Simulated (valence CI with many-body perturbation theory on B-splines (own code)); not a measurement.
## Rf XCII: electric-dipole lines

Level of theory: relativistic CI+MBPT: three valence electrons over a frozen Dirac-Fock core [Ne], radial functions for each j: 11 s, 11 p, 9 d, 7 f, 5 g, 2 h, 1 i, with the one-electron correlation potential Σ1, the two-electron term Σ2, the three-electron term Σ3, Breit, model QED; selected CI, second order for the rest (own B-spline code, finite nucleus).

No measured spectrum was set against this ion. As an estimate, large intervals hold to a few tenths of a per cent, small ones and those within an open d or f shell to about a per cent.

Lines 1 to 50 of 278 in falling wavelength, among levels below 44860 × 10³ cm⁻¹, chosen from the strongest by gf and those to the six lowest levels. Wavelengths and rates use the calculated energies. Electric multipoles are in the length gauge, E1 and E2 with the static RPA response of the core. Weak lines are less certain than strong ones. Lines between different terms over intervals too small for the method are left out, as are lines whose strength nearly cancels. The highest levels of a list are the least certain.

Levels are named by their leading jj configuration (3d3/2^4 stands for four electrons in 3d with j = 3/2), which in mixed levels can hold well under half, so a name can repeat and another be missing. Letters in brackets count levels of one name in rising energy.

```tsv
λ vac (Å)	Upper	Lower	A (s⁻¹)	S (a.u.) with core polarisation	S without
50.03	(3s 3p1/2 3p3/2) J=3/2 [a]	(3s^2 3p3/2) J=3/2	4.01e+09	9.91e-04	1.00e-03
48.41	(3p1/2 3p3/2 3d5/2) J=9/2	(3s 3p3/2 3d5/2) J=7/2 [b]	1.95e+10	1.09e-02	1.11e-02
45.81	(3s 3p1/2 3d3/2) J=3/2 [a]	(3s 3p1/2 3p3/2) J=3/2 [b]	2.82e+09	5.36e-04	5.41e-04
45.59	(3p1/2 3d3/2^2) J=5/2	(3s 3d3/2^2) J=3/2	2.84e+10	7.98e-03	8.07e-03
44.71	(3s 3p1/2 3p3/2) J=5/2	(3s^2 3p3/2) J=3/2	3.88e+10	1.03e-02	1.04e-02
44.51	(3s 3p1/2 3d5/2) J=7/2	(3s^2 3d5/2) J=5/2	5.48e+10	1.91e-02	1.93e-02
43.45	(3s 3d3/2 3d5/2) J=7/2 [a]	(3s 3p3/2 3d5/2) J=5/2 [b]	3.13e+10	1.02e-02	1.03e-02
43.28	(3p1/2 3p3/2 3d3/2) J=7/2	(3s 3p3/2 3d3/2) J=5/2 [b]	3.30e+10	1.06e-02	1.07e-02
42.90	(3p1/2 3p3/2 3d5/2) J=9/2	(3s 3p3/2 3d5/2) J=7/2 [a]	2.01e+10	7.83e-03	7.92e-03
42.44	(3s 3p1/2 3d3/2) J=3/2 [a]	(3s 3p1/2 3p3/2) J=5/2	3.97e+09	5.99e-04	6.07e-04
42.12	(3p1/2 3p3/2^2) J=1/2	(3s 3p3/2^2) J=1/2	8.55e+10	6.31e-03	6.38e-03
42.08	(3p1/2 3p3/2 3d5/2) J=5/2 [a]	(3s 3p3/2 3d5/2) J=3/2 [a]	5.03e+10	1.11e-02	1.12e-02
42.06	(3s 3p1/2 3d5/2) J=5/2 [b]	(3s^2 3d5/2) J=5/2	4.50e+10	9.93e-03	1.00e-02
41.96	(3p1/2 3p3/2 3d3/2) J=7/2	(3s 3p3/2 3d3/2) J=7/2	4.10e+10	1.20e-02	1.21e-02
41.50	(3s 3p1/2 3d5/2) J=3/2	(3s^2 3d5/2) J=5/2	6.14e+10	8.66e-03	8.76e-03
41.49	(3s 3p1/2 3p3/2) J=3/2 [b]	(3s^2 3p3/2) J=3/2	6.22e+10	8.77e-03	8.87e-03
41.36	(3s 3p1/2^2) J=1/2	(3s^2 3p1/2) J=1/2	9.96e+10	6.96e-03	7.04e-03
40.98	(3s 3p1/2 3d3/2) J=5/2	(3s 3p1/2 3p3/2) J=3/2 [b]	2.89e+10	5.88e-03	5.95e-03
40.81	(3p1/2 3p3/2 3d5/2) J=3/2 [b]	(3s 3p3/2 3d5/2) J=1/2	5.21e+10	6.99e-03	7.08e-03
40.50	(3p1/2^2 3p3/2) J=3/2	(3s 3p1/2 3p3/2) J=3/2 [b]	8.81e+10	1.16e-02	1.17e-02
40.47	(3s 3p3/2 3d3/2) J=5/2 [a]	(3s 3p3/2^2) J=5/2	5.10e+10	1.00e-02	1.01e-02
40.29	(3p1/2 3p3/2 3d3/2) J=3/2 [a]	(3p1/2 3p3/2^2) J=3/2	5.07e+10	6.54e-03	6.61e-03
40.05	(3p1/2^2 3d5/2) J=5/2	(3s 3p1/2 3d5/2) J=3/2	7.44e+10	1.42e-02	1.43e-02
39.98	(3p1/2 3p3/2 3d3/2) J=5/2 [a]	(3s 3p3/2 3d3/2) J=5/2 [a]	7.06e+10	1.34e-02	1.35e-02
39.77	(3p1/2 3p3/2 3d5/2) J=3/2 [a]	(3s 3p3/2 3d5/2) J=5/2 [a]	9.41e+10	1.17e-02	1.18e-02
39.54	(3p1/2^2 3d5/2) J=5/2	(3s 3p1/2 3d5/2) J=5/2 [b]	7.82e+10	1.43e-02	1.45e-02
39.53	(3p1/2 3p3/2 3d5/2) J=7/2 [b]	(3s 3p3/2 3d5/2) J=7/2 [a]	4.24e+10	1.03e-02	1.04e-02
39.44	(3p1/2 3p3/2 3d5/2) J=5/2 [a]	(3s 3p3/2 3d5/2) J=5/2 [a]	4.81e+10	8.73e-03	8.84e-03
38.55	(3s 3p1/2 3d3/2) J=3/2 [a]	(3s 3p1/2 3p3/2) J=3/2 [a]	2.18e+10	2.46e-03	2.49e-03
38.27	(3p1/2 3p3/2^2) J=3/2	(3s 3p3/2^2) J=5/2	1.14e+11	1.26e-02	1.27e-02
38.26	(3s 3p1/2 3d3/2) J=5/2	(3s 3p1/2 3p3/2) J=5/2	1.97e+10	3.27e-03	3.30e-03
38.23	(3p1/2^2 3d3/2) J=3/2	(3p1/2^2 3p3/2) J=3/2	1.04e+11	1.15e-02	1.16e-02
38.22	(3s 3p1/2 3p3/2) J=1/2	(3s^2 3p3/2) J=3/2	7.35e+10	4.05e-03	4.10e-03
38.06	(3p1/2 3p3/2 3d5/2) J=5/2 [b]	(3s 3p3/2 3d5/2) J=7/2 [a]	7.59e+10	1.24e-02	1.25e-02
37.89	(3p1/2 3d3/2^2) J=5/2	(3p1/2 3p3/2 3d3/2) J=5/2 [a]	4.35e+10	7.00e-03	7.08e-03
37.85	(3p1/2^2 3p3/2) J=3/2	(3s 3p1/2 3p3/2) J=5/2	1.30e+11	1.39e-02	1.41e-02
37.82	(3p1/2^2 3d3/2) J=3/2	(3s 3p1/2 3d3/2) J=5/2	1.61e+11	1.72e-02	1.74e-02
37.78	(3p1/2 3p3/2 3d3/2) J=5/2 [b]	(3s 3p3/2 3d3/2) J=7/2	1.15e+11	1.84e-02	1.86e-02
37.72	(3p1/2 3p3/2 3d5/2) J=7/2 [a]	(3s 3p3/2 3d5/2) J=9/2	1.11e+11	2.36e-02	2.38e-02
37.59	(3p1/2^2 3d5/2) J=5/2	(3s 3p1/2 3d5/2) J=7/2	1.47e+11	2.32e-02	2.34e-02
37.11	(3p1/2 3p3/2 3d5/2) J=9/2	(3s 3p3/2 3d5/2) J=9/2	7.79e+10	1.96e-02	1.99e-02
36.48	(3p1/2 3d3/2^2) J=3/2	(3p1/2 3p3/2 3d3/2) J=5/2 [b]	8.99e+10	8.61e-03	8.71e-03
35.56	(3s 3p1/2 3d3/2) J=1/2	(3s 3p1/2 3p3/2) J=3/2 [b]	7.21e+09	3.20e-04	3.24e-04
35.07	(3s 3p1/2 3d3/2) J=5/2	(3s 3p1/2 3p3/2) J=3/2 [a]	7.90e+07	1.01e-05	1.03e-05
34.72	(3p1/2^2 3p3/2) J=3/2	(3s 3p1/2 3p3/2) J=3/2 [a]	2.01e+10	1.66e-03	1.68e-03
33.32	(3s 3p1/2 3d3/2) J=3/2 [b]	(3s 3p1/2 3p3/2) J=3/2 [b]	1.96e+09	1.43e-04	1.44e-04
33.15	(3s^2 3d3/2) J=3/2	(3s^2 3p3/2) J=3/2	5.70e+08	4.10e-05	4.21e-05
31.50	(3s 3p1/2 3d3/2) J=3/2 [b]	(3s 3p1/2 3p3/2) J=5/2	3.57e+10	2.20e-03	2.23e-03
31.02	(3s 3p1/2 3d3/2) J=1/2	(3s 3p1/2 3p3/2) J=3/2 [a]	1.28e+10	3.77e-04	3.81e-04
29.30	(3s 3p1/2 3d3/2) J=3/2 [b]	(3s 3p1/2 3p3/2) J=3/2 [a]	2.95e+07	1.47e-06	1.38e-06
```

Timing: the calculation behind this needed 98 s of wall time on one thread of Arm Neoverse V1. The host was shared with other jobs, which can slow a run.
